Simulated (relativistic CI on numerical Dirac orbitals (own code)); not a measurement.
Calculated levels, Rf XXVIII

Computed by Dirac-Coulomb-Breit CI, KLI orbitals optimised for each configuration, a model potential for QED, unscaled Slater integrals (own radial code, finite nucleus).

Configuration list (outside the closed core [Kr] 4d10): 4f14.5s2.5p6.5d9, 4f14.5s2.5p6.5d8.5f, 4f14.5s2.5p5.5d10, 4f14.5s2.5p6.5d8.6s, 4f14.5s2.5p6.5d8.5g, 4f14.5s2.5p5.5d9.5f, 4f14.5s.5p6.5d10, 4f14.5s2.5p6.5d8.6p, 4f14.5s2.5p6.5d7.5f.6s, 4f14.5s2.5p5.5d9.5g, 4f14.5s2.5p6.5d7.6s.6p, 4f14.5s.5p6.5d9.5f, 4f14.5s2.5p6.5d8.6d, 4f14.5s2.5p5.5d9.6s, 4f14.5s2.5p6.5d7.5f.5g, 4f14.5s2.5p6.5d8.7s, 4f14.5s2.5p6.5d8.6f, 4f14.5s2.5p6.5d8.7p, 4f14.5s2.5p5.5d9.6d, 4f14.5s2.5p6.5d8.7f, 4f14.5s2.5p6.5d8.8p, 4f13.5s2.5p6.5d10, 4f14.5s.5p6.5d8.6s.6p, 4f14.5p6.5d10.5f, 4f14.5s2.5p6.5d7.6s2, 4f14.5s2.5p6.5d6.5f.6s2, 4f14.5s2.5p6.5d6.5g.6s2, 4f14.5s2.5p5.5d7.5f.6s2. Double excitations out of closed p, d and f shells are left out; levels of such configurations are missing from the list, as are those of other unlisted configurations, and high levels can miss mixing partners.

The lowest level is 4f14.5s2.5p6.5d9 2D_5/2, with 100 % of that term; Hund's rules for 4f14.5s2.5p6.5d9 give 2D with J = 5/2, in agreement.

| No. | Configuration | Term | J | E (cm⁻¹) | % | Lifetime (s) |
| --- | --- | --- | --- | --- | --- | --- |
| 1 | 4f14.5s2.5p6.5d9 | 2D | 5/2 | 0 | 100 |  |
| 2 | 4f14.5s2.5p6.5d9 | 2D | 3/2 | 183842 | 100 | 1.00e-05 |
| 3 | 4f14.5s2.5p5.5d10 | 2P° | 3/2 | 1282831 | 56 | 1.52e-10 |
| 4 | 5d8(3F).5f | 4D° | 5/2 | 1302163 | 28 | 1.87e-09 |
| 5 | 5d8(3F).5f | 4F° | 7/2 | 1310770 | 46 | 1.01e-08 |
| 6 | 5d8(3F).5f | 4D° | 3/2 | 1320790 | 24 | 1.14e-10 |
| 7 | 5d8(3F).5f | 2I° | 13/2 | 1327727 | 41 |  |
| 8 | 5d8(3F).5f | 4G° | 9/2 | 1328910 | 36 | 1.85e-04 |
| 9 | 5d8(1D).5f | 2F° | 5/2 | 1329253 | 38 | 4.31e-10 |
| 10 | 5d8(3F).5f | 4H° | 11/2 | 1337243 | 40 | 1.48e-02 |
| 11 | 5d8(1D).5f | 2G° | 7/2 | 1347171 | 29 | 2.21e-09 |
| 12 | 5d8(1D).5f | 2D° | 3/2 | 1349780 | 49 | 4.38e-10 |
| 13 | 5d8(3F).5f | 4I° | 15/2 | 1356125 | 84 | 3.32e-03 |
| 14 | 5d8(1G).5f | 2P° | 1/2 | 1357228 | 44 | 1.31e-09 |
| 15 | 5d8(3P).5f | 2G° | 9/2 | 1360155 | 33 | 3.28e-05 |
| 16 | 5d8(3F).5f | 2G° | 9/2 | 1363215 | 43 | 4.44e-05 |
| 17 | 5d8(1D).5f | 2P° | 1/2 | 1365895 | 52 | 8.85e-10 |
| 18 | 5d8(3F).5f | 4H° | 13/2 | 1366740 | 68 | 2.27e-03 |
| 19 | 5d8(3F).5f | 2F° | 7/2 | 1378548 | 45 | 3.37e-09 |
| 20 | 5d8(1D).5f | 2H° | 11/2 | 1382585 | 46 | 5.14e-04 |
| 21 | 5d8(1S).5f | 2F° | 5/2 | 1394785 | 38 | 1.27e-08 |
| 22 | 5d8(1D).5f | 2G° | 9/2 | 1401233 | 44 | 3.35e-04 |
| 23 | 5d8(3F).5f | 4G° | 11/2 | 1412645 | 49 | 3.98e-04 |
| 24 | 5d8(3F).6s | 4F | 9/2 | 1417608 | 87 | 3.57e-07 |
| 25 | 5d8(1D).5f | 2P° | 3/2 | 1419220 | 34 | 1.30e-11 |
| 26 | 5d8(1S).5f | 2F° | 5/2 | 1420377 | 34 | 1.08e-09 |
| 27 | 5d8(1G).5f | 2D° | 3/2 | 1423974 | 34 | 1.15e-11 |
| 28 | 5d8(3F).6s | 2F | 7/2 | 1433552 | 59 | 2.41e-08 |
| 29 | 5d8(3F).5f | 4G° | 7/2 | 1438200 | 33 | 4.83e-12 |
| 30 | 5d8(3F).5f | 4F° | 5/2 | 1441232 | 27 | 4.30e-12 |
| 31 | 5d8(1D).6s | 2D | 5/2 | 1441922 | 47 | 7.20e-08 |
| 32 | 5d8(1D).6s | 2D | 3/2 | 1449538 | 51 | 2.94e-08 |
| 33 | 5d8(1S).5f | 2F° | 7/2 | 1451523 | 45 | 3.42e-10 |
| 34 | 5d8(3P).5f | 4F° | 3/2 | 1474925 | 78 | 6.01e-09 |
| 35 | 5d8(3F).5f | 4D° | 1/2 | 1488800 | 47 | 4.21e-07 |
| 36 | 5d8(1S).6s | 2S | 1/2 | 1491412 | 49 | 3.96e-08 |
| 37 | 5d8(3P).5f | 4F° | 5/2 | 1492594 | 38 | 2.04e-10 |
| 38 | 5d8(3F).5f | 4D° | 3/2 | 1502502 | 39 | 4.68e-10 |
| 39 | 5d8(3F).5f | 4I° | 11/2 | 1503847 | 62 | 8.28e-06 |
| 40 | 5d8(3F).5f | 4H° | 9/2 | 1505416 | 44 | 7.95e-06 |
| 41 | 5d8(3F).5f | 4H° | 7/2 | 1508865 | 32 | 1.99e-10 |
| 42 | 5d8(1G).5f | 2K° | 13/2 | 1519193 | 78 | 2.84e-05 |
| 43 | 5d8(3P).5f | 2G° | 9/2 | 1524406 | 35 | 1.17e-05 |
| 44 | 5d8(1G).5f | 2D° | 5/2 | 1525584 | 44 | 2.41e-09 |
| 45 | 5d8(3P).5f | 4D° | 1/2 | 1525715 | 52 | 8.13e-10 |
| 46 | 5d8(3F).5f | 4G° | 9/2 | 1532303 | 41 | 1.18e-05 |
| 47 | 5d8(1G).5f | 2F° | 7/2 | 1534133 | 42 | 2.41e-10 |
| 48 | 5d8(3F).5f | 4I° | 13/2 | 1541001 | 50 | 7.52e-06 |
| 49 | 5d8(1G).5f | 2P° | 1/2 | 1541654 | 38 | 9.67e-11 |
| 50 | 5d8(3F).5f | 2G° | 7/2 | 1543854 | 28 | 9.66e-10 |
| 51 | 5d8(3P).5f | 4D° | 3/2 | 1544707 | 31 | 1.80e-10 |
| 52 | 5d8(3F).5f | 2F° | 5/2 | 1548424 | 26 | 8.47e-11 |
| 53 | 5d8(3F).5f | 4H° | 11/2 | 1548540 | 51 | 8.36e-06 |
| 54 | 5d8(3P).5f | 4D° | 3/2 | 1549247 | 32 | 8.34e-10 |
| 55 | 5d8(3P).5f | 4D° | 5/2 | 1557098 | 45 | 2.98e-09 |
| 56 | 5d8(1G).5f | 2K° | 15/2 | 1558528 | 84 | 2.69e-05 |
| 57 | 5d8(3P).5f | 4G° | 7/2 | 1561320 | 46 | 7.01e-10 |
| 58 | 5d8(1G).5f | 2H° | 9/2 | 1563224 | 35 | 3.89e-06 |
| 59 | 5d8(1G).5f | 2I° | 11/2 | 1564576 | 69 | 1.91e-05 |
| 60 | 5d8(1G).5f | 2G° | 7/2 | 1565232 | 44 | 4.96e-10 |
| 61 | 5d8(3P).5f | 2F° | 5/2 | 1567903 | 57 | 4.77e-10 |
| 62 | 5d8(3P).5f | 4G° | 11/2 | 1569686 | 39 | 1.18e-05 |
| 63 | 5d8(3F).5f | 2H° | 9/2 | 1579072 | 43 | 7.09e-06 |
| 64 | 5d8(3P).5f | 2D° | 3/2 | 1590520 | 60 | 6.05e-10 |
| 65 | 5d8(3P).5f | 4G° | 9/2 | 1595581 | 50 | 1.76e-06 |
| 66 | 5d8(3P).5f | 4D° | 7/2 | 1598255 | 47 | 9.63e-09 |
| 67 | 5d8(3F).6s | 4F | 7/2 | 1599428 | 73 | 3.93e-08 |
| 68 | 5d8(1G).5f | 2I° | 13/2 | 1601091 | 88 | 2.14e-05 |
| 69 | 5d8(3F).6s | 4F | 5/2 | 1601821 | 71 | 6.16e-08 |
| 70 | 5d8(3P).5f | 2D° | 5/2 | 1606636 | 57 | 1.66e-10 |

Energies count from the lowest computed level; ° marks odd parity; lifetimes are radiative, by E1, M1, E2, M2, E3 decay to levels of this space only; some are left blank where a channel outside the calculation adds to the decay or the decay crosses a small, uncertain gap. Percentages are summed over parent terms; the parents shown are those of the largest component, closed shells are left out there.

The mean weight of the leading LS term, summed over parents, in these 70 levels is 49 %, and that of the leading jj configuration (from the same eigenvectors) 84 %, so jj coupling describes them better and the LS labels are nominal.

At this charge energies of transitions that change n are usually good to better than 1 %, and those within a shell (Δn = 0) to a few per cent.

LS names give the leading component of a level, which can be under half, so a name can repeat, a term be missing and a line seem to break the LS rules.

Time and hardware: the calculation behind this took 10 s of wall time on one thread of Arm Neoverse V2. The host was shared, so the time is rough.
